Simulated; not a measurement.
Values are calculated unless marked as measured or tabulated.
The curium ion Cm3+, 93 electrons, occupied as [Rn] 5f7.

Code: a radial shooting solver on a logarithmic mesh with Libxc functionals. Model: Dirac Kohn-Sham, PBE, spin-unpolarised, spherical densities, point nucleus; open shells are shared between the two j in proportion to 2j + 1; speed of light set to 411.108 atomic units (3 times the physical value, a model run).

Energy parts (hartree):
| part | energy |
|---|---|
| total | -28650.3739 |
| kinetic | 29167.7402 |
| electron-nucleus | -68358.1621 |
| Hartree | 11010.2405 |
| exchange-correlation | -470.1926 |

Orbitals (lengths in bohr, moments of r in powers of bohr; r(90%) holds 90 % of the orbital's charge):
orbital,occ.,eigenvalue (hartree),r(90%)
1s1/2,2,-4092.341,0.0276
2s1/2,2,-722.1802,0.0990
2p1/2,2,-699.5702,0.0877
2p3/2,4,-685.6921,0.0891
3s1/2,2,-185.2896,0.234
3p1/2,2,-174.2048,0.226
3p3/2,4,-171.0325,0.229
3d3/2,4,-150.6382,0.205
3d5/2,6,-149.7749,0.206
4s1/2,2,-48.50980,0.485
4p1/2,2,-43.32487,0.488
4p3/2,4,-42.48887,0.493
4d3/2,4,-32.94407,0.497
4d5/2,6,-32.73531,0.499
4f5/2,6,-19.52666,0.495
4f7/2,8,-19.46458,0.496
5s1/2,2,-11.36194,0.979
5p1/2,2,-9.29619,1.02
5p3/2,4,-9.08919,1.04
5d3/2,4,-5.50745,1.16
5d5/2,6,-5.46408,1.17
5f5/2,3,-1.36261,1.75
5f7/2,4,-1.35574,1.75
6s1/2,2,-2.33638,2.19
6p1/2,2,-1.74895,2.46
6p3/2,4,-1.71567,2.49

The highest occupied level is 5f7/2 at -36.892 eV. The density falls to 0.001 e/bohr^3 at r = 3.49 bohr.

Timing: the run behind this took 0.28 s of wall time on one thread (processor not recorded).
